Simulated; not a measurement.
Reactions of C2H8BNSi (`BN[SiH2]C=C`).

Program: an electronic-structure code. Geometries: PBE0-D4/def2-TZVP. ΔE: electronic, gas phase. CCSD(T)/CBS is the MP2 limit (def2-TZVPP, def2-QZVPP) plus CCSD(T) − MP2 in def2-TZVPP, frozen cores. This one scheme is used for every species. Functionals use def2-TZVPP. B3LYP here is the variant with VWN-RPA as its local correlation; programs differ in this. def2 core potentials past Kr. For I outer-core shells are correlated without core-valence functions, which leaves a few kJ/mol of doubt a bond. Each species was taken in one conformer, which may not be the lowest.

```tsv
reaction	PBE-D4 (kJ/mol)	B3LYP-D4 (kJ/mol)
`BN[SiH2]C=C` + `F[SiH2][S][AlH2]` → `C=C[SiH2][S][AlH2]` + `BN[SiH2]F`	-9	-10
`BN[SiH2]C=C` + `O[SiH](O)F` → `C=C[SiH2][Si](O)(O)F` + `BN`	31	49
`BN[SiH2]C=C` + `F[SiH](F)N[SiH](Cl)Cl` → `C=C[SiH2]N[SiH](Cl)Cl` + `BN[SiH](F)F`	-2	-3
`BN[SiH2]C=C` + `C=C=CN` → `C=C[SiH2]N` + `BNC=C=C`	-13	-13
`BN[SiH2]C=C` → `C=NBC[SiH3]`	51	70
`BN[SiH2]C=C` + `CB(N)B(O)Cl` → `C=C[SiH2]B(O)Cl` + `BNB(C)N`	-28	-22
`BN[SiH2]C=C` → `B[SiH](C)N=C`	181	191
`BN[SiH2]C=C` + trifluoromethane → `BN[SiH2]F` + `C=CC(F)F`	-132	-145
`BN[SiH2]C=C` + CH₃NH₂ → `BN[SiH2]NC` + ethylene	-53	-60
`BN[SiH2]C=C` + HI → `C=CI` + `BN[SiH3]`	45	49
```

(1) Give the CCSD(T)/CBS values in the same order. (Estimate.)

Largest T1 diagnostic: 0.014, for `C=NBC[SiH3]`.

Results:

(1) The calculation gave: -10, 59, -2, -12, 84, -19, 196, -151, -59, 48 kJ/mol.

Wall-clock times of runs on species here (2 to 14 atoms): PBE-D4/def2-TZVPP single point (26 runs), 0.4 to 6.5 s each on 2 to 4 threads, plus one NVIDIA H100 GPU for 3 of the runs; PBE0-D4/def2-TZVP vibrational analysis (19 runs), 3.6 s to 5.3 min each on 2 to 4 threads. They ran on various AMD EPYC, Arm Neoverse and Intel Xeon processors (where recorded). Some hosts and some GPUs were shared, so the times are rough. The program was a development build.
